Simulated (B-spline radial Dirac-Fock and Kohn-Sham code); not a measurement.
Form factor and incoherent scattering function of Np⁶⁶⁺

System: the Np⁶⁶⁺ ion in the configuration 1s2 2s2 2p6 3s2 3p6 3d9.

The run's input, task.json:

```json
{"items": [{
  "Z": 93,
  "q": 66,
  "cfg": [[1, 0, 2], [2, 0, 2], [2, 1, 6], [3, 0, 2], [3, 1, 6], [3, 2, 9]],
  "A": 237,
  "rrms": 5.7436,
  "do": ["scatter"],
  "s": [0.0, 0.06, 0.08, 0.09, 0.12, 0.14, 0.18, 0.22, 0.28, 0.35, 0.43, 0.53, 0.66, 0.83, 1.03, 1.28, 1.59, 1.98, 2.46, 3.05, 3.8, 4.72, 5.87],
  "pz": [0, 0.1, 0.2, 0.3, 0.4, 0.5, 0.6, 0.8, 1.0, 1.2, 1.4, 1.6, 1.8, 2.0, 2.5, 3.0, 4.0, 5.0, 7.0, 10.0, 15.0, 20.0, 30.0, 40.0, 60.0, 100.0],
  "hv_scatter": [2000, 5000, 8047.8, 17479.3, 20000, 50000, 200000, 1000000]
}]}
```

Command: `python xray_run.py task.json out`

Model: Dirac-Fock densities. Program: a radial finite-basis atomic code. f₀ is the Fourier transform of the spherical electron density, S the Waller-Hartree incoherent function, and s = sin θ/λ. The electron scattering factor follows from the Mott-Bethe formula f_e = 0.023934 Å⁻¹·(Z − f₀)/s².

| s (Å⁻¹) | f₀ | S | f_e (Å) |
| --- | --- | --- | --- |
| 0 | 27.000 | 0.000 | – |
| 0.06 | 26.989 | 0.009 | 438.860 |
| 0.08 | 26.981 | 0.016 | 246.889 |
| 0.09 | 26.976 | 0.020 | 195.088 |
| 0.12 | 26.958 | 0.036 | 109.767 |
| 0.14 | 26.943 | 0.049 | 80.664 |
| 0.18 | 26.905 | 0.081 | 48.824 |
| 0.22 | 26.859 | 0.121 | 32.707 |
| 0.28 | 26.772 | 0.195 | 20.218 |
| 0.35 | 26.645 | 0.304 | 12.964 |
| 0.43 | 26.466 | 0.456 | 8.612 |
| 0.53 | 26.195 | 0.686 | 5.692 |
| 0.66 | 25.765 | 1.048 | 3.694 |
| 0.83 | 25.083 | 1.619 | 2.360 |
| 1.03 | 24.125 | 2.410 | 1.554 |
| 1.28 | 22.736 | 3.537 | 1.026 |
| 1.59 | 20.810 | 5.066 | 0.683 |
| 1.98 | 18.245 | 7.051 | 0.456 |
| 2.46 | 15.169 | 9.390 | 0.308 |
| 3.05 | 11.899 | 11.920 | 0.209 |
| 3.8 | 8.870 | 14.532 | 0.139 |
| 4.72 | 6.694 | 16.992 | 0.093 |
| 5.87 | 5.358 | 19.273 | 0.061 |

f₀ starts at the number of electrons, 27, and has fallen to half at s ≈ 2.76 Å⁻¹. The sum of ⟨r²⟩ over the electrons is 0.3970 bohr². For an ion f_e diverges as s goes to zero, because of the net charge.

Values without a named source are computed, but for edge energies of neutral atoms, which are taken from tables.
